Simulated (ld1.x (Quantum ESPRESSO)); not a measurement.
# Scattering properties, PAW potential for americium

* Element: Am
* Generator: ld1.x (Quantum ESPRESSO) 7.5
* Type: PAW
* Functional: PBEsol
* Relativity: scalar-relativistic
* Frozen core: [Xe] 4f14 5d10
* Valence charge: 17
* Reference configuration: 5f7 6s2 6p6 6d0 7s2 7p0
* Partial waves: 6s (bound): rcut 2.05, rcutus 2.20 bohr; 7s (bound): rcut 2.05, rcutus 2.20 bohr; 6p (bound): rcut 2.30, rcutus 2.95 bohr; 7p (bound, empty): rcut 2.30, rcutus 2.95 bohr; 6d (bound, empty): rcut 3.65, rcutus 4.30 bohr; 6d channel at 2.95 Ry: rcut 3.65, rcutus 4.30 bohr; 5f (bound): rcut 1.80, rcutus 1.90 bohr; 5f channel at 0.3 Ry: rcut 1.80, rcutus 1.90 bohr
* Local potential: all-electron potential smoothed inside 2.50 bohr (lloc = -1)
* Core correction: Bessel-smoothed model core inside 1.25 bohr
* Augmentation charge: PSQ, inside the norm-conserving radii

The phase is arctan(r·u′/u) with u = r·R(r), unwrapped; energies in Ry, scanned from -6 to 5 Ry. A pole is an energy at which the radial function vanishes at the test radius. The pseudo phase is shifted by a multiple of π to meet the all-electron one at the reference energy, and phase errors are pseudo minus all-electron; the curves can meet again beyond the range given. Levels narrower than the energy grid can be missing from the lists of poles.

Q: For each channel, where are the poles, and over which energies does the pseudopotential scatter like the atom?

A:

| channel | radius (bohr) | reference energy (Ry) | poles, all-electron | poles, pseudo | unbroken range about the reference energy with phases within 0.05 rad | phase error 1 Ry above the reference energy (rad) |
| --- | --- | --- | --- | --- | --- | --- |
| s | 4.66 | -0.29 | 0.10, 2.72 | 0.10, 2.74 | below 4.2 | +0.001 |
| p | 4.66 | -0.07 | -1.68, 0.81, 3.75 | -1.68, 0.79, 3.50 | below 1.6 | -0.006 |
| d | 4.66 | -0.09 | 0.10, 2.04 | 0.10, 2.05 | below 0.7 | +0.136 |
| f | 4.66 | -0.19 | 1.51, 3.98 | 1.51, 4.00 | the whole range | -0.000 |

The ghost test of this file was not conclusive. Its overlap operator is not positive definite in a basis up to 400 Ry (lowest eigenvalue p -0.27), so the file is unfit for use: the generalised eigenproblem breaks down once the basis is large enough, and its test numbers describe a broken file.

Phases in the f channel:

```tsv
E (Ry)	all-electron	pseudo
-6.00	1.485	1.485
-5.48	1.481	1.481
-4.96	1.477	1.477
-4.44	1.472	1.472
-3.92	1.466	1.466
-3.40	1.459	1.459
-2.88	1.450	1.450
-2.36	1.438	1.438
-1.84	1.423	1.423
-1.32	1.401	1.401
-0.80	1.365	1.365
-0.28	1.264	1.264
0.24	1.117	1.117
0.76	-0.720	-0.720
1.28	-1.489	-1.489
1.80	-1.655	-1.655
2.32	-1.939	-1.937
2.84	-4.310	-4.302
3.36	-4.618	-4.616
3.88	-4.701	-4.699
4.40	-4.760	-4.756
4.92	-4.842	-4.831
```

Time and hardware: the run behind this took 2.4 s (wall time) on one thread (processor not recorded).
